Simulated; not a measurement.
Consider the redistribution: `CC[SiH2][SnH3]` + silanol → `CC[SiH2][SiH3]` + `[OH][SnH3]`.

Isolated molecules relaxed with PBE0-D4/def2-TZVP; ΔE leaves out vibrations. CCSD(T)/CBS adds triple-zeta CCSD(T) − MP2 to the extrapolated MP2 energy (def2 sets, frozen cores). Functionals use def2-TZVPP. B3LYP here is the variant with VWN-RPA as its local correlation; programs differ in this. Elements past krypton have def2 core potentials. For Sn outer-core shells are correlated without core-valence functions, which leaves a few kJ/mol of doubt a bond. Each species was taken in one conformer, which may not be the lowest.

```tsv
species	B3LYP-D4 energy (Eh)
`CC[SiH2][SnH3]`	-586.17110
`O[SiH3]`	-367.23038
`CC[SiH2][SiH3]`	-661.32917
`[OH][SnH3]`	-292.03592
```

Problem. Work out ΔE.

Solution. ΔE = (-661.32917) + (-292.03592) − (-586.17110) − (-367.23038) = 0.03639 Eh = +22.8 kcal/mol. CCSD(T)/CBS gives +23.5 kcal/mol.

Largest T1 diagnostic among the species: 0.014.

From PBE to PBE0 (25 % exact exchange), in def2-TZVPP and without D4, ΔE moves by +1.9 kcal/mol.

Wall-clock times of runs on species here: PBE0-D4/def2-TZVP vibrational analysis (3 runs), 21 s to 3.1 min each. They ran on 2 to 4 threads of Arm Neoverse V1 (where recorded). Some shared hosts; development build.
